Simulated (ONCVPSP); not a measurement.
**Which setting gave this result? (Po (Z = 84), ONCV)**

Base potential:

polonium, optimised norm-conserving Vanderbilt (ONCV), made with ONCVPSP 4.0.1 (PBE, scalar-relativistic). Core [Kr] 4d10 4f14, reference 5s2 5p6 5d10 6s2 6p4. Waves: 5s+6s: rc 1.45 bohr, ncon 4, nbas 7, qcut 8.4 1/bohr, 2 projectors; 5p+6p: rc 1.15 bohr, ncon 4, nbas 7, qcut 11.7 1/bohr, 2 projectors; 5d: rc 1.15 bohr, ncon 3, nbas 8, qcut 11.6 1/bohr, local. Local part: the d channel. Core correction: polynomial model core, fcfact 0.35.

Cutoffs, loose and tight: the cutoffs (Ha) at which the residual kinetic energy of the hardest occupied pseudo-wave falls to 1 and 0.1 mHa per electron. They do not see the model core or the augmentation charge, which bear on the density cutoff. Test errors are all-electron minus pseudo excitation energies from the reference, over the configurations 5s2 5p6 5d10 6s2 6p3; 5s2 5p6 5d10 6s2 6p2; 5s2 5p6 5d10 6s2 6p1; 5s2 5p6 5d10 6s2 6p0; variants that change the core or the reference have their own tests.

Only the scale of all radii but the core radius (base = 1) is moved:

| scale of all radii but the core radius (base = 1) | cutoff, loose | cutoff, tight | bound ghosts | largest test error (meV) |
| --- | --- | --- | --- | --- |
| 0.82 | 59 Ha | 89 Ha | none | -40 |
| 0.85 | 59 Ha | 80 Ha | none | -40 |
| 0.94 | 56 Ha | 64 Ha | none | -39 |
| 1.01 | 53 Ha | 60 Ha | s | -49 |
| 1.1 | 48 Ha | 56 Ha | none | -42 |
| 1.25 | 41 Ha | 50 Ha | none | -45 |
| 1.32 | 41 Ha | 49 Ha | none | -94 |

Question: One more run gave cutoff, loose: 44 Ha; cutoff, tight: 52 Ha; bound ghosts: none; largest test error (meV): -43. Which value of the scale of all radii but the core radius (base = 1) was used?

Answer: 1.17. The tight cutoff moves one way along this sweep, from 89 Ha at 0.82 to 49 Ha at 1.32, which places the run between 1.1 and 1.25.

Run times: 9 timed runs behind this took 4.8 to 5.1 s of wall time each (median 4.9 s), on one thread (processor not recorded).
